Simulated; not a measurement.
Calculated with an electronic-structure code (gas phase, PBE0-D4/def2-TZVP geometries, no zero-point term in ΔE). CCSD(T)/CBS is the MP2 limit (def2-TZVPP, def2-QZVPP) plus CCSD(T) − MP2 in def2-TZVPP, frozen cores. Functionals use def2-TZVPP. Scalar relativity is left out up to krypton. Each species was taken in one conformer, which may not be the lowest.

Reaction (redistribution): `C[S][Zn][NH2]` + `BN(C)[SiH2]F` → `C[S][Zn][F]` + `BN(C)[SiH2]N`

Question: Is it downhill or uphill in electronic energy at CCSD(T)/CBS, and by how much? (Estimate.)

Answer: The calculation gave: Uphill: ΔE = +7.7 kcal/mol.

Question: What do these levels give: B2PLYP, CCSD(T)/def2-TZVPP, MP2/def2-QZVPP, SCS-MP2/def2-QZVPP, HF/CBS(def2), CCSD/CBS(def2)? (Estimate.)

Answer: Computed: B2PLYP 8.3, CCSD(T)/def2-TZVPP 8.6, MP2/def2-QZVPP 8.8, SCS-MP2/def2-QZVPP 8.3, HF/CBS(def2) 6.2, CCSD/CBS(def2) 7.5 kcal/mol.

Largest T1 diagnostic among the species: 0.015.

In def2-TZVPP, CCSD(T) changes the Hartree–Fock value by +1.6 kcal/mol (the triples alone add +0.2 kcal/mol) and MP2 changes it by +2.6 kcal/mol.

Wall-clock times of runs on species here (7 to 14 atoms): PBE0-D4/def2-TZVPP single point (4 runs), 2.2 to 3.1 s each; CCSD(T)/def2-TZVPP single point (2 runs), 2.9 to 3.9 min each. They ran on 4 threads of Arm Neoverse V1 or Arm Neoverse V2. The hosts were shared, so the times are rough. The program was a development build.
